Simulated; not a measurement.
Reactions of C₂H₄BClF₂ (`CC(Cl)B(F)F`).

Program: an electronic-structure code. Geometries: PBE0-D4/def2-TZVP. ΔE: electronic, gas phase. CCSD(T)/CBS adds triple-zeta CCSD(T) − MP2 to the extrapolated MP2 energy (def2 sets, frozen cores). This one scheme is used for every species. Functionals use def2-TZVPP. B3LYP here is the variant with VWN-RPA as its local correlation; programs differ in this. For Br, Se outer-core shells are correlated without core-valence functions, which leaves a few kJ/mol of doubt a bond. Scalar relativity is left out up to krypton. Each species was taken in one conformer, which may not be the lowest.

| reaction | B3LYP-D4 (kJ/mol) | MP2/CBS(def2) (kJ/mol) | PBE0-D4 (kJ/mol) | CCSD(T)/CBS(def2) (kJ/mol) |
| --- | --- | --- | --- | --- |
| `CC(Cl)B(F)F` + `CC[Se]C` → `C[Se]B(F)F` + `CCC(C)Cl` | -68 | -75 | -72 | -72 |
| `CC(Cl)B(F)F` + `C[Si](Cl)(Cl)Cl` → `FB(F)[Si](Cl)(Cl)Cl` + `CC(C)Cl` | 69 | 76 | 69 | 72 |
| `CC(Cl)B(F)F` + `C=CCF` → `C=CB(F)F` + `CC(Cl)CF` | -26 | -32 | -25 | -31 |
| `CC(Cl)B(F)F` + `C=N` → `C=NB(F)F` + `CCCl` | -73 | -67 | -70 | -64 |
| `CC(Cl)B(F)F` + `C[SeH]` → `C[Se]B(F)F` + `CCCl` | -59 | -66 | -62 | -61 |
| `CC(Cl)B(F)F` + `CCl` → `CC(Cl)CCl` + `FBF` | 22 | 10 | 23 | 16 |
| `CC(Cl)B(F)F` + `CF` → `CC(Cl)CF` + `FBF` | 17 | 9 | 17 | 12 |
| `CC(Cl)B(F)F` + `[ZnH][Br]` → `FB(F)Br` + `C[CH](Cl)[ZnH]` | 121 | 117 | 121 | 123 |
| `CC(Cl)B(F)F` + H–F → `FB(F)F` + `CCCl` | -144 | -137 | -138 | -138 |
| `CC(Cl)B(F)F` + CH₃SH → `CSB(F)F` + `CCCl` | -68 | -71 | -71 | -67 |

Largest T1 diagnostic: 0.014, for `C[CH](Cl)[ZnH]`.

Wall times of runs on species here (2 to 14 atoms): PBE0-D4/def2-TZVPP single point (25 runs), 0.15 to 8 s each on 2 to 4 threads; PBE0-D4/def2-TZVP vibrational analysis (23 runs), 1.2 s to 4.8 min each on 2 to 4 threads, plus one NVIDIA H100 GPU for one of the runs. They ran on various AMD EPYC, Arm Neoverse and Intel Xeon processors (where recorded). Some hosts and some GPUs were shared, so the times are rough. The program was a development build.
